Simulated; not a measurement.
Results of a calculation; reference values are marked as such.
Problem. These are the eigenvalues of the occupied orbitals of an atom or ion with whole-number occupations (Ry). Code: a radial shooting solver on a logarithmic mesh with Libxc functionals. Model: Dirac Kohn-Sham, relativistic LDA (MacDonald-Vosko exchange, VWN5 correlation), spin-unpolarised, spherical densities, finite nucleus; Fermi nuclear charge, rms radius of each element as measured or else 0.836 A^(1/3) + 0.57 fm.

| orbital | eigenvalue |
|---|---|
| 1s1/2 | -13602.51 |
| 2s1/2 | -2754.515 |
| 2p1/2 | -2683.115 |
| 2p3/2 | -1941.225 |
| 3s1/2 | -738.9134 |
| 3p1/2 | -704.1067 |
| 3p3/2 | -524.8533 |
| 3d3/2 | -470.4396 |
| 3d5/2 | -439.1662 |
| 4s1/2 | -212.0581 |
| 4p1/2 | -195.0493 |
| 4p3/2 | -144.1265 |
| 4d3/2 | -117.6406 |
| 4d5/2 | -109.2658 |
| 4f5/2 | -74.27698 |
| 4f7/2 | -71.81128 |
| 5s1/2 | -56.82869 |
| 5p1/2 | -49.25198 |
| 5p3/2 | -34.71594 |
| 5d3/2 | -23.67554 |
| 5d5/2 | -21.59071 |
| 6s1/2 | -12.83902 |
| 6p1/2 | -10.14652 |
| 5f5/2 | -8.58872 |
| 5f7/2 | -8.15826 |
| 6p3/2 | -7.16094 |
| 6d3/2 | -4.02592 |
| 6d5/2 | -3.75422 |
| 7p1/2 | -2.86992 |

Which element is it, and in what charge state? The configuration may be excited.

Solution. Z = 111, roentgenium, charge +4: Rg4+ in [Rn] 5f14 6d(3/2: 4, 5/2: 2) 7p(1/2: 1, 3/2: 0). The list shows which subshells hold electrons but not how many an open one holds; the 1s level, -6801.3 hartree, gives Z - s = 116.6 by -(Z - s)^2/2, which with screening and relativity narrows Z to a few neighbours, and the depths of the outer levels then fix element, charge and occupations together.

The calculation behind this took 0.19 s of wall time on one thread (processor not recorded).
